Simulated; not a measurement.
Question: Species: Og. Configuration: [Rn] 5f14 6d10 7s2 7p6 (a chosen configuration; the ground configuration is not known). Method: scalar-relativistic Kohn-Sham, SOGGA, spin-polarised, spherical densities, finite nucleus; Fermi nuclear charge, rms radius 6.14 fm (estimated from 0.836 A^(1/3) + 0.57 fm); computed with a radial shooting solver on a logarithmic mesh with Libxc functionals. Some entries of the table are withheld. Estimate them.

orbital  occ.  eigenvalue (eV)  r(max) (bohr)
1s          2        -222621.3       0.004490
2s          2        -46611.21            (1)
2p          6        -33533.94        0.02961
3s          2        -12668.55        0.09000
3p          6        -9206.822         0.1006
3d         10        -7340.200        0.08394
4s          2        -3731.432         0.2001
4p          6        -2614.292         0.2291
4d         10        -1906.309         0.2325
4f         14        -1279.284         0.1949
5s          2              (2)         0.3962
5p          6              (3)         0.4618
5d         10              (4)         0.5063
6s          2        -221.7148         0.7669
5f         14        -154.7492         0.5455
6p          6        -111.9100         0.9348
6d         10              (5)          1.147
7s          2              (6)          1.615
7p          6          -7.0663          2.263

Answer: 
(1) 2s r(max) (bohr): 0.03069
(2) 5s eigenvalue (eV): -1032.633
(3) 5p eigenvalue (eV): -655.1064
(4) 5d eigenvalue (eV): -391.5060
(5) 6d eigenvalue (eV): -36.0110
(6) 7s eigenvalue (eV): -27.7222

Cost: the run behind this took 0.36 s on one thread (processor not recorded).
